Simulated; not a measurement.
**Energy profile**

The step: CH₇FSi₂ ([CH3][SiH2][SiH2][F]) → CH₅FSi ([CH3][SiH2][F]) + SiH₂; bonds formed: Si1–F3; bonds broken: Si1–Si2, Si2–F3 (atoms numbered as in the saddle structure below).

```json
{"atom": "Si1", "x (Å)": "-0.5821", "y (Å)": "-0.6707", "z (Å)": "-0.1870"}
{"atom": "Si2", "x (Å)": "1.0873", "y (Å)": "0.8690", "z (Å)": "-1.2888"}
{"atom": "F3", "x (Å)": "1.1043", "y (Å)": "-0.9423", "z (Å)": "-0.8536"}
{"atom": "H4", "x (Å)": "2.3944", "y (Å)": "1.2705", "z (Å)": "-0.6660"}
{"atom": "H5", "x (Å)": "1.4770", "y (Å)": "0.7638", "z (Å)": "-2.7349"}
{"atom": "H6", "x (Å)": "-0.6198", "y (Å)": "-2.1310", "z (Å)": "0.1216"}
{"atom": "H7", "x (Å)": "-1.6444", "y (Å)": "-0.4591", "z (Å)": "-1.2005"}
{"atom": "C8", "x (Å)": "-0.7797", "y (Å)": "0.2022", "z (Å)": "1.4467"}
{"atom": "H9", "x (Å)": "0.1683", "y (Å)": "0.1977", "z (Å)": "1.9915"}
{"atom": "H10", "x (Å)": "-1.0933", "y (Å)": "1.2375", "z (Å)": "1.3152"}
{"atom": "H11", "x (Å)": "-1.5120", "y (Å)": "-0.3376", "z (Å)": "2.0557"}
```

Electronic energies by CCSD(T) at an estimated basis limit (MP2 extrapolated from triple and quadruple zeta, plus CCSD(T) − MP2 in triple zeta), on PBE0-D4/def2-TZVP structures; CH₇FSi₂, closed shell; no counterpoise correction. Program: an electronic-structure code. Basis: def2-TZVPP and def2-QZVPP. Cores are frozen in the correlated methods. Extrapolation: Hartree–Fock as exp(−7.88 √X), correlation as X^−2.97.

**Question.** Give the profile in kcal/mol, counted from the start structure. (Judge from chemistry; the value comes from the calculation.)

**Answer.** The calculation gives:
```csv
point,kcal/mol
start structure,0.00
saddle,52.91
end structure,44.80
"separated: CH₅FSi (linked as [CH3][SiH2][F]; Si1, F3, H6, H7, C8, H9, H10, H11; singlet) + SiH₂ (Si2, H4, H5; singlet)",51.89
```

The T1 diagnostic stays at or below 0.015. The restricted Hartree–Fock reference is unstable towards an unrestricted one at one or more of these structures.

Losses and insertions of silylenes and their heavier kin drive the gas-phase chemistry of silicon and germanium vapour deposition.

For scale, one of the runs: CCSD(T)/def2-TZVPP, 244 basis functions, launched by `dft run in.yaml --threads 4 --pin off --events-out ev --progress --plain --max-ram 9574MiB`. Time: 82 s of wall clock on 4 CPU threads of an Arm Neoverse V2; the host was shared. Peak host memory: 4.6 GiB.
